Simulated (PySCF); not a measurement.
Intended: C4H13AlOSi, singlet, geometry from GFN2-xTB (such geometries of metal compounds can be far from the true shape), PySCF with CASSCF(6,4)/STO-3G.

Input for PySCF:
```python
from pyscf import gto, scf, mcscf
import numpy

mol = gto.Mole()
mol.atom = '''
    Si    1.01924676   -0.08982425    0.09428019
    C     1.69452620    0.13262930    1.88518014
    C     1.90109348    1.19932480   -1.01447321
    O     1.62190351   -1.51056092   -0.50870597
    Al   -1.42517149    0.05936047   -0.10771905
    C    -2.16056569    1.60747746   -1.12717388
    C    -2.54026863   -1.39637916    0.68877852
    H     1.44513965    1.11693404    2.26923353
    H     1.25527807   -0.59748651    2.56074421
    H     2.77420379    0.02033148    1.93512440
    H     1.60318772    1.07059196   -2.05049414
    H     1.62964870    2.20708741   -0.71407339
    H     2.98208684    1.11393155   -0.96799536
    H     1.53017800   -2.31933393   -0.01464465
    H    -2.82342513    2.23574438   -0.51949211
    H    -2.75831044    1.29647355   -1.99304846
    H    -1.37488519    2.26829954   -1.51442486
    H    -3.09949443   -1.95958491   -0.06933516
    H    -3.29500357   -1.00588538    1.38298274
    H    -1.95476932   -2.13507686    1.25162647
'''
mol.basis = 'sto-3g'
mol.verbose = 4
mol.build()

mf = scf.RHF(mol)
mf.kernel()
mc = mcscf.CASSCF(mf, 4, 6)
mc.fix_spin_(ss=0.0)
mc.max_cycle_macro = 1
mc.kernel()
occ = numpy.linalg.eigvalsh(mc.fcisolver.make_rdm1(mc.ci, mc.ncas, mc.nelecas))[::-1]
ss = mc.fcisolver.spin_square(mc.ci, mc.ncas, mc.nelecas)[0]
print('natural occupations', occ.round(4), ' <S^2>', round(ss, 4))
```

What the program printed (banner, timings and long lists left out):

```
******** <class 'pyscf.mcscf.mc1step.CASSCF'> ********
CAS (3e+3e, 4o), ncore = 33, nvir = 19
max_cycle_macro = 1
max_cycle_micro = 4
conv_tol = 1e-07
conv_tol_grad = None
orbital rotation max_stepsize = 0.02
orbital rotation threshold for CI restart = 0.01
augmented hessian ah_max_cycle = 30
augmented hessian ah_conv_tol = 1e-12
augmented hessian ah_linear dependence = 1e-14
augmented hessian ah_level shift = 1e-08
augmented hessian ah_start_tol = 2.5
augmented hessian ah_start_cycle = 3
augmented hessian ah_grad_trust_region = 3
kf_trust_region = 3
kf_interval = 4
ci_response_space = 4
ci_grad_trust_region = 3
with_dep4 0
natorb = False
canonicalization = True
sorting_mo_energy = False
ao2mo_level = 2
internal_rotation = False
******** <class 'pyscf.fci.addons.SpinPenaltyFCISolver'> ********
max. cycles = 50
conv_tol = 1e-08
davidson only = True
linear dependence = 1e-12
level shift = 0.001
max iter space = 12
nroots = 1
pspace_size = 400
spin = None
CASCI E = -755.744655135965  S^2 = 0.0000000
Set conv_tol_grad to 0.000316228
macro iter   1 ( 17 JK    4 micro), CASSCF E = -755.745028997038  dE = -3.73861073e-04  S^2 = 0.0000000
               |grad[o]|=0.000749  |grad[c]|=0.0127  |ddm|=0.0149  |maxRot[o]|=0.103
1-step CASSCF not converged,   1 macro ( 17 JK   4 micro) steps
CASSCF canonicalization
Density matrix diagonal elements [1.99988499e+00 1.99996961e+00 1.99855239e+00 1.59300491e-03]
CASSCF energy = -755.745028997038
CASCI E = -755.745028997038  E(CI) = -5.39923129412307  S^2 = 0.0000000
natural occupations [2.0000e+00 1.9999e+00 1.9985e+00 1.6000e-03]  <S^2> 0.0
```

**Question.** Why isn't this the intended calculation, and what should change?

**Answer.** max_cycle_macro is too small. The run doesn't converge: `1-step CASSCF not converged,   1 macro ( 17 JK   4 micro) steps`. Mend: leave the default.
```diff
 mc.fix_spin_(ss=0.0)
-mc.max_cycle_macro = 1
 mc.kernel()
```
The mended run converges to -755.75559 Eh.
